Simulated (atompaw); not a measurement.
**LDA (PW92) PAW (atompaw) dataset for Cf (Z = 98), scalar-relativistic all-electron reference.**

- Element: californium
- Generator: atompaw 4.2.0.5
- Type: PAW
- Functional: LDA (PW92)
- Relativity: scalar-relativistic
- Frozen core: [Xe] 4f14 5d10
- Valence charge: 20
- Reference configuration: 5f10 6s2 6p6 6d0 7s2 7p0
- Partial waves: 6s (bound): rc 1.45 bohr; 7s (bound): rc 3.00 bohr; 6p (bound): rc 1.80 bohr; 7p (bound, empty): rc 2.65 bohr; 6d (bound, empty): rc 3.00 bohr; 6d channel at -0.16 Ry: rc 3.00 bohr; 5f (bound): rc 1.60 bohr; 5f channel at 4.05 Ry: rc 1.60 bohr
- Local potential: bessel scheme, radius 2.80 bohr
- Core correction: smooth core density matched at 2.45 bohr
- Augmentation charge: sinc compensation charge, radius 2.90 bohr; PAW radius 3.00 bohr; waves and projectors: custom rrkj vanderbiltortho

All-electron outer shells of the reference configuration (LDA (PW92), scalar-relativistic, ld1.x):

| shell | level (eV) | outermost node (bohr) | outermost maximum (bohr) |
| --- | --- | --- | --- |
| 5p | -262.18 | 0.37 | 0.63 |
| 5d | -126.46 | 0.39 | 0.71 |
| 6s | -56.57 | 0.69 | 1.18 |
| 6p | -24.35 | 0.79 | 1.44 |
| 5f | -4.23 | 0.38 | 0.87 |
| 7s | -4.18 | 1.56 | 3.25 |
| 6d | -0.94 | 0.95 | 2.44 |
| 7p | -0.93 | 2.05 | 5.03 |

Calculated quality:

```
Cutoffs needed                                           : 80 Ry and 120 Ry (the cutoffs (Ry, on a coarse ladder) from which the occupation-weighted sum of valence levels, in a spherical-Bessel basis at the reference potential, stays within 10 and 1 mRy of its value at 400 Ry)
Ghost test                                               : no extra level below or beside the all-electron valence levels (s, p, d, f tested) (spherical-Bessel basis up to 400 Ry, 20 bohr box)
Lowest eigenvalue of the overlap operator                : 0.06 (p channel)
Overlap eigenvalues printed by atompaw (projector basis) : 0.0709, 0.0807, 0.273, 0.683, 8.4, 15.7, 47.1, 6.01e+03
Share of each valence orbital outside the PAW sphere     : 6s 0 %, 7s 72 %, 6p 3 %, 7p 95 %, 6d 59 %, 5f 2 %
```

Generation and tests took about 16 s on one core of a shared server CPU.
